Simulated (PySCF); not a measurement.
Calculation: M06-2X/def2-TZVP // PBE0-D3(BJ)/def2-SVP (PySCF 2.14.0). Gas-phase values, no solvent. One relaxed conformer stands for a flexible species; it need not be the lowest. Delta-SCF ions had no search for a lower state. 

Reference species (SMILES): `C[CH2][Sn]([SiH3])([SiH3])[SiH3]` (C–C–Sn–Si torsion 58°) (neutral, multiplicity 1).

The HOMO–LUMO gap comes out as 8.43 eV. The vertical ionisation energy (Delta-SCF) comes out as 8.97 eV.

Changed species: `[SiH3][Sn]([SiH3])([SiH3])[SiH3]` (0 of 4 SiH3 replaced by C2H5; the reference has 1 of 4 SiH3 replaced by C2H5).

Q: Give the shifts of the HOMO–LUMO gap and vertical ionisation energy (Delta-SCF).

A: the HOMO–LUMO gap increases by 0.25 eV, to 8.68 eV; the vertical ionisation energy (Delta-SCF) rises by 0.14 eV, to 9.11 eV.
